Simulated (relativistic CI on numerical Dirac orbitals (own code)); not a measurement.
Slater and spin-orbit integrals, Db LXXXVII

Computed by Dirac-Coulomb-Breit CI, orbitals from a KLI potential per configuration, QED by a radiative potential, unscaled Slater integrals (own radial code, finite nucleus).

Slater integrals F^k, G^k are unscaled and averaged over j, outside the closed core [Ne]; ζ comes from projecting the Hamiltonian with its Breit term on Σ l·s of the shell.

- 3s²3p⁶3d: ζ(3d) = 1.2567e+06 cm⁻¹; <r>(3d) = 0.1081, <r^2>(3d) = 0.01352 (bohr units).
- 3s²3p⁵3d²: ζ(3p) = 1.0858e+07, F^2(3d,3d) = 945350, F^4(3d,3d) = 611210, F^2(3p,3d) = 820770, G^1(3p,3d) = 866980, G^3(3p,3d) = 578030, ζ(3d) = 1.251e+06 cm⁻¹; <r>(3p) = 0.1178, <r^2>(3p) = 0.01629, <r>(3d) = 0.1082, <r^2>(3d) = 0.01353 (bohr units).
- 3s3p⁶3d²: F^2(3d,3d) = 945240, F^4(3d,3d) = 611130, G^2(3s,3d) = 726590, ζ(3d) = 1.2555e+06 cm⁻¹; <r>(3s) = 0.1141, <r^2>(3s) = 0.01504, <r>(3d) = 0.1082, <r^2>(3d) = 0.01353 (bohr units).

(1) Give the Racah parameters of the d shell in 3s²3p⁵3d².

Averages of the first 10 configurations, taken without configuration mixing, which lowers the lowest level and can move excited configurations by several eV; other configurations of the list can lie among them:

| Configuration | Parity | States | Average energy above the lowest level (eV) |
| --- | --- | --- | --- |
| 3s²3p⁶3d | even | 10 | 235.2 |
| 3s²3p⁵3d² | odd | 270 | 1570.5 |
| 3s3p⁶3d² | even | 90 | 3309.2 |
| 3s²3p⁶4s | even | 2 | 4632.0 |
| 3s²3p⁶4p | odd | 6 | 5307.9 |
| 3s²3p⁶4d | even | 10 | 5851.2 |
| 3s²3p⁵3d4s | odd | 120 | 5952.7 |
| 3s²3p⁶4f | odd | 14 | 6105.7 |
| 3s²3p⁵3d4p | even | 360 | 6629.2 |
| 3p⁶3d³ | even | 120 | 6401.7 |

Results:

(1) B = F²/49 − 5F⁴/441 = 12363 cm⁻¹ and C = 35F⁴/441 = 48509 cm⁻¹.

Run time: the run behind this needed 0.5 s of wall time on one thread of Arm Neoverse V2. The host was shared with other jobs.
